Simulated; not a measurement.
Basis sets compared for Pt(dmpm)(CO)2 (C₇H₁₄O₂P₂Pt). Charge 0, multiplicity 1. Geometry PBE-D4/def2-SVP. The program on 6 threads of Intel Xeon on a shared host; times are rough, and most runs start from earlier orbitals.

```xyz
26

Pt   -0.909    1.421   -1.100
P    -1.088   -0.883   -0.240
C    -0.421   -2.291   -1.237
C    -2.495   -1.689    0.649
C     0.221   -0.617    1.074
P     1.006    0.932    0.373
C     2.594    0.322   -0.353
C     1.608    1.868    1.852
H    -1.143   -2.529   -2.043
H     0.525   -1.976   -1.717
H    -0.245   -3.198   -0.622
H    -2.921   -0.968    1.374
H    -3.284   -1.940   -0.088
H    -2.184   -2.614    1.178
H     0.898   -1.472    1.289
H    -0.301   -0.333    2.012
H     2.365   -0.381   -1.177
H     3.238   -0.179    0.399
H     3.140    1.182   -0.788
H     2.149    2.770    1.504
H     2.284    1.259    2.487
H     0.734    2.201    2.444
C    -2.185    2.634   -0.333
O    -2.961    3.377    0.118
C    -0.444    1.513   -2.961
O    -0.181    1.593   -4.094
```

In the def2 sets Pt takes a core potential; there is no spin–orbit coupling.

Binding counts from free atoms (Pt triplet, P quartet, C triplet, H doublet, O triplet) in the same basis, without a counterpoise term.

```csv
level,functions,energy (Eh),HOMO (eV),LUMO (eV),binding per atom (eV),wall time
PBE-D4/def2-SVP,264,-1226.4934,-4.45,-1.03,4.35,7.5 s
PBE0-D4/def2-SVP,264,-1226.5165,-5.40,-0.17,4.23,15 s
```

Problem. Estimate the rows for PBE-D4/def2-TZVP (with forces), PBE0-D4/def2-TZVP.

Solution. 
```csv
level,functions,energy (Eh),HOMO (eV),LUMO (eV),binding per atom (eV),wall time
PBE-D4/def2-TZVP (with forces),477,-1227.2375,-4.56,-1.18,4.34,23 s
PBE0-D4/def2-TZVP,477,-1227.2530,-5.45,-0.27,4.23,40 s
```
